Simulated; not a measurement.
## Molecular dynamics of MgH8Cl2O4

input.yaml

```yaml
accuracy: low
crystal:
  lattice:
    - [5.708267, 0.0, 0.0]
    - [0.0, 5.708267, 0.0]
    - [0.0, 0.0, 5.708267]
  atoms:
    - { symbol: O, position: [0.91141534, 0.45997569, 0.91618933] }
    - { symbol: H, position: [0.80620339, 0.34263349, 0.8401456] }
    - { symbol: H, position: [0.97985116, 0.53092524, 0.77013463] }
    - { symbol: O, position: [0.17182037, 1.04102005, 0.93045415] }
    - { symbol: H, position: [0.32366094, 0.97424067, 0.88308329] }
    - { symbol: H, position: [0.06389954, 1.02569246, 0.79506555] }
    - { symbol: O, position: [0.47090659, 0.39574212, 0.21106068] }
    - { symbol: H, position: [0.56050427, 0.32587187, 0.34411185] }
    - { symbol: H, position: [0.50888326, 0.56740151, 0.20893969] }
    - { symbol: O, position: [0.62506655, 0.8367146, 0.12483655] }
    - { symbol: H, position: [0.76648844, 0.75255665, 0.07569135] }
    - { symbol: H, position: [0.67306581, 0.91369992, 0.27248506] }
    - { symbol: Mg, position: [0.13526216, 0.32457648, 0.15423578] }
    - { symbol: Cl, position: [0.74310777, 0.11935153, 0.57107284] }
    - { symbol: Cl, position: [0.0598677, 0.63834353, 0.43752505] }
basis:
  ecutwfc: 420.0
kpoints:
  mp_grid: { grid: [1, 1, 1] }
hamiltonian:
  xc: pbe
  dispersion: d3bj
scf:
  occupations: { method: fermi_dirac, width: 0.02 }
  lower_state_search: "off"
md:
  timestep: 0.5
  n_steps: 300
  ensemble: nvt_langevin
  temperature: 300.0
  initial_velocities: maxwell_boltzmann
  seed: 901277
  friction: 0.02
  masses: [{ species: H, mass: 2.014 }]
```

Launched with:

```bash
$ dft run input.yaml --threads 1 --pin off --max-ram 3072MiB --backend cpu --events-out ev --progress --plain --runs-dir out
```

It starts from a partly relaxed structure (largest force component 0.34 eV/Å).

Output, in part (step lines):

```
md step     0: t =     0.00 fs  T =   280.0 K  F+E_penalty+E_count = -6487.29011402 eV  E_kin = 0.542892 eV  (9 SCF iters)
md step     1: t =     0.50 fs  T =   272.6 K  F+E_penalty+E_count = -6487.28742405 eV  E_kin = 0.528607 eV  (7 SCF iters)
md step     2: t =     1.00 fs  T =   262.7 K  F+E_penalty+E_count = -6487.27209491 eV  E_kin = 0.509300 eV  (7 SCF iters)
md step     3: t =     1.50 fs  T =   254.4 K  F+E_penalty+E_count = -6487.24719031 eV  E_kin = 0.493305 eV  (7 SCF iters)
md step     4: t =     2.00 fs  T =   233.4 K  F+E_penalty+E_count = -6487.21840023 eV  E_kin = 0.452561 eV  (7 SCF iters)
md step     5: t =     2.50 fs  T =   201.9 K  F+E_penalty+E_count = -6487.19397738 eV  E_kin = 0.391559 eV  (5 SCF iters)
md step     6: t =     3.00 fs  T =   185.5 K  F+E_penalty+E_count = -6487.17860048 eV  E_kin = 0.359608 eV  (5 SCF iters)
md step     7: t =     3.50 fs  T =   194.5 K  F+E_penalty+E_count = -6487.17137471 eV  E_kin = 0.377106 eV  (5 SCF iters)
[... lines left out ...]
md step   299: t =   149.50 fs  T =   283.1 K  F+E_penalty+E_count = -6487.31007308 eV  E_kin = 0.548965 eV  (5 SCF iters)
md step   300: t =   150.00 fs  T =   293.0 K  F+E_penalty+E_count = -6487.32426999 eV  E_kin = 0.568040 eV  (7 SCF iters)
```

The steps, from the saved trajectory:

| time (fs) | T (K) | potential energy less start (eV) |
| --- | --- | --- |
| 0.0 | 280 | 0.000 |
| 5.0 | 201 | 0.118 |
| 10.0 | 155 | 0.295 |
| 15.0 | 157 | 0.254 |
| 20.0 | 188 | 0.214 |
| 25.0 | 206 | 0.174 |
| 30.0 | 302 | 0.166 |
| 35.0 | 244 | 0.214 |
| 40.0 | 275 | 0.245 |
| 45.0 | 276 | 0.240 |
| 50.0 | 246 | 0.204 |
| 55.0 | 237 | 0.166 |
| 60.0 | 245 | 0.110 |
| 65.0 | 226 | 0.201 |
| 70.0 | 213 | 0.173 |
| 75.0 | 251 | 0.116 |
| 80.0 | 183 | 0.195 |
| 85.0 | 232 | 0.117 |
| 90.0 | 218 | 0.186 |
| 95.0 | 212 | 0.204 |
| 100.0 | 221 | 0.129 |
| 105.0 | 239 | 0.159 |
| 110.0 | 279 | 0.070 |
| 115.0 | 255 | 0.055 |
| 120.0 | 251 | 0.060 |
| 125.0 | 316 | -0.015 |
| 130.0 | 252 | 0.123 |
| 135.0 | 246 | 0.092 |
| 140.0 | 276 | -0.014 |
| 145.0 | 256 | -0.007 |
| 150.0 | 293 | -0.034 |

The run went to its last step. The mean temperature of the second half is 16 % below the set value. A run of 0.15 ps of so small a system gives no equilibrium averages. Limits of this set-up: coarse k mesh, low accuracy level.

Mean squared displacements from the first frame to the last, about the centre of mass: O 0.13 Å², H 0.17 Å², Mg 0.19 Å², Cl 0.19 Å².

Last frame:

```xyz
15
Lattice="5.7083 0.0000 0.0000 0.0000 5.7083 0.0000 0.0000 0.0000 5.7083" Properties=species:S:1:pos:R:3
O 4.923 2.510 5.432
H 4.406 1.745 5.050
H 5.238 2.854 4.519
O 1.047 6.229 5.444
H 1.870 5.749 5.583
H 0.521 5.916 4.670
O 2.375 1.829 1.609
H 3.022 1.348 2.222
H 2.676 2.770 1.625
O 3.402 4.645 0.757
H 3.957 4.034 0.223
H 3.909 4.980 1.500
Mg 0.439 1.722 1.298
Cl 4.611 0.651 2.923
Cl 0.334 3.704 2.609
```

Time of the run: 12 min on 1 thread of Intel(R) Xeon(R) Processor @ 2.50GHz (Skylake/Cascade Lake), on a shared host, peak memory 0.35 GiB.
